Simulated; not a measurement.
Species: neutral mercury. Configuration: [Hg] (the NIST ground configuration).

Method: Dirac Kohn-Sham, B86b exchange with PBE correlation, spin-unpolarised, spherical densities, point nucleus; computed with a radial shooting solver on a logarithmic mesh with Libxc functionals.

Energy parts (hartree):
total: -19663.5479
kinetic: 22696.6934
electron-nucleus: -49620.1911
Hartree: 7635.0823
exchange-correlation: -375.1326

Orbitals (lengths in bohr, moments of r in powers of bohr; r(90%) holds 90 % of the orbital's charge):
1s1/2: occ. 2; eigenvalue (hartree) -3052.211; <r> 0.01658; r(90%) 0.0303
2s1/2: occ. 2; eigenvalue (hartree) -540.4849; <r> 0.06923; r(90%) 0.109
2p1/2: occ. 2; eigenvalue (hartree) -518.4617; <r> 0.05692; r(90%) 0.0950
2p3/2: occ. 4; eigenvalue (hartree) -446.8597; <r> 0.06560; r(90%) 0.107
3s1/2: occ. 2; eigenvalue (hartree) -128.2448; <r> 0.1801; r(90%) 0.265
3p1/2: occ. 2; eigenvalue (hartree) -118.3485; <r> 0.1704; r(90%) 0.257
3p3/2: occ. 4; eigenvalue (hartree) -102.4878; <r> 0.1863; r(90%) 0.279
3d3/2: occ. 4; eigenvalue (hartree) -86.14866; <r> 0.1621; r(90%) 0.252
3d5/2: occ. 6; eigenvalue (hartree) -82.75143; <r> 0.1670; r(90%) 0.258
4s1/2: occ. 2; eigenvalue (hartree) -28.19894; <r> 0.3990; r(90%) 0.573
4p1/2: occ. 2; eigenvalue (hartree) -23.95905; <r> 0.4011; r(90%) 0.583
4p3/2: occ. 4; eigenvalue (hartree) -20.13005; <r> 0.4353; r(90%) 0.631
4d3/2: occ. 4; eigenvalue (hartree) -13.21300; <r> 0.4424; r(90%) 0.660
4d5/2: occ. 6; eigenvalue (hartree) -12.49936; <r> 0.4536; r(90%) 0.676
5s1/2: occ. 2; eigenvalue (hartree) -4.33306; <r> 0.9023; r(90%) 1.29
4f5/2: occ. 6; eigenvalue (hartree) -3.60035; <r> 0.4793; r(90%) 0.767
4f7/2: occ. 8; eigenvalue (hartree) -3.44629; <r> 0.4860; r(90%) 0.778
5p1/2: occ. 2; eigenvalue (hartree) -2.93602; <r> 0.9722; r(90%) 1.41
5p3/2: occ. 4; eigenvalue (hartree) -2.26487; <r> 1.069; r(90%) 1.55
5d3/2: occ. 4; eigenvalue (hartree) -0.40460; <r> 1.460; r(90%) 2.27
5d5/2: occ. 6; eigenvalue (hartree) -0.33721; <r> 1.530; r(90%) 2.40
6s1/2: occ. 2; eigenvalue (hartree) -0.25181; <r> 2.695; r(90%) 4.05
6p1/2: occ. 0; eigenvalue (hartree) -0.05727; <r> 4.003; r(90%) 6.40

The highest occupied level is 6s1/2 at -6.852 eV. For comparison, the ionisation energy in NIST's Atomic Spectra Database is 10.438 eV (measured). In exact Kohn-Sham theory the highest level is minus the ionisation energy, but local and semilocal functionals leave it too shallow, through self-interaction and a potential that decays too fast; potentials with the right tail come closer. Summed over all electrons, <r^2> = 61.39 bohr^2, which gives a Langevin (diamagnetic) susceptibility term of -48.6 x 10^-6 cm^3/mol.

The calculation behind this took 0.26 s on one thread of Arm Neoverse N1. The host was shared, so the time is rough.
